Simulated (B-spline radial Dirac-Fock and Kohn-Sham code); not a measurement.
**Binding energies of Lr⁺ in different valence configurations**

Calculated with a radial B-spline solver, using ΔSCF Dirac-Fock with Breit, self-energy and vacuum polarisation, finite nucleus, configuration average. Correlation and solid-state effects are left out.

Reference: the tabulated ground configuration [Rn] 5f14 7s2, with 2s 30105.7 eV, 3p1/2 7495.2 eV, 3p3/2 5883.9 eV, 4d5/2 1130.8 eV, 5p1/2 442.9 eV, 5p3/2 326.6 eV, Kα1 130599.2 eV, Kβ1 147086.8 eV, Lα1 17478.4 eV, Lβ2 21240.7 eV.

Question: One of these configurations gives the following shifts from the reference, in eV: average energy +4.24, 2s +1.68, 3p1/2 +1.71, 3p3/2 +1.71, 4d5/2 +1.70, 5p1/2 +1.71, 5p3/2 +1.70, Kα1 -0.01, Kβ1 -0.01, Lα1 0.00, Lβ2 0.00. Which?
A. [Rn] 5f14 6d2
B. [Rn] 5f13 6d1 7s2
C. [Rn] 5f13 7s2 7p1
D. [Rn] 5f14 7s1 7p1

Answer: D. The others give [Rn] 5f14 6d2: 2s -3.34; [Rn] 5f13 6d1 7s2: 2s +7.21; [Rn] 5f13 7s2 7p1: 2s +10.94.
